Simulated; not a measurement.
The numbers below are computed, except where a source is named.
Species: Es4.5+. Configuration: [Hg] 5f(up 5, down 5) 6p(up 2.25, down 2.25) (fractional occupations, a model configuration).

Code: a radial shooting solver on a logarithmic mesh with Libxc functionals. Model: scalar-relativistic Kohn-Sham, BLYP, spin-polarised, spherical densities, point nucleus.

Energy parts (eV):
| part | energy |
|---|---|
| total | -920488.73 |
| kinetic | 1124663.82 |
| electron-nucleus | -2364274.32 |
| Hartree | 333818.69 |
| exchange-correlation | -14696.91 |

Orbitals (lengths in bohr, moments of r in powers of bohr):
| orbital | occ. | eigenvalue (eV) | <r> |
|---|---|---|---|
| 1s | 2 | -139440.2 | 0.01216 |
| 2s | 2 | -26874.61 | 0.05104 |
| 2p | 6 | -21656.25 | 0.04873 |
| 3s | 2 | -6978.547 | 0.1320 |
| 3p | 6 | -5556.280 | 0.1382 |
| 3d | 10 | -4471.260 | 0.1262 |
| 4s | 2 | -1889.377 | 0.2837 |
| 4p | 6 | -1426.950 | 0.3093 |
| 4d | 10 | -1013.747 | 0.3197 |
| 4f | 14 | -593.1407 | 0.3100 |
| 5s | 2 | -472.1984 | 0.5769 |
| 5p | 6 | -324.4534 | 0.6545 |
| 5d | 10 | -183.6114 | 0.7560 |
| 5f | 10 | -55.1272 | 1.060 |
| 6s | 2 | -108.2824 | 1.247 |
| 6p | 4.5 | -72.1774 | 1.528 |

The highest occupied level is 5f at -55.127 eV. Summed over all electrons, <r^2> = 42.67 bohr^2, which gives a Langevin (diamagnetic) susceptibility term of -33.8 x 10^-6 cm^3/mol. The density falls to 0.001 e/bohr^3 at r = 3.15 bohr.

The run behind this took 0.91 s of wall time on one thread (processor not recorded).
